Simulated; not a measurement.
Values are calculated unless marked as measured or tabulated.
Species: Th III. Configuration: [Rn] 7s2 (not the ground configuration). Code: a radial shooting solver on a logarithmic mesh with Libxc functionals. Model: scalar-relativistic Kohn-Sham, LDA (Slater exchange, Perdew-Wang correlation), spin-polarised, spherical densities, finite nucleus; Fermi nuclear charge, rms radius 5.7848 fm.

Unscreened Slater integrals over Kohn-Sham orbitals (cm^-1). They are taken over the spin-up orbitals.

integral,value
"F0(7s,7s)",57252
"F0(7s,6p)",68618
"G1(7s,6p)",7569.8
"F0(7s,6s)",70467
"G0(7s,6s)",3505.4
"F0(7s,5d)",73911
"G2(7s,5d)",3248.9
"F0(6p,6p)",107290
"F2(6p,6p)",58835
"F0(6p,6s)",116360
"G1(6p,6s)",73292
"F0(6p,5d)",130290
"F2(6p,5d)",44520
"G1(6p,5d)",13754
"G3(6p,5d)",13053
"F0(6s,6s)",129490
"F0(6s,5d)",151910
"G2(6s,5d)",27323
"F0(5d,5d)",212470
"F2(5d,5d)",112700
"F4(5d,5d)",76650

Run time: the run behind this took 0.39 s of wall time on one thread (processor not recorded).
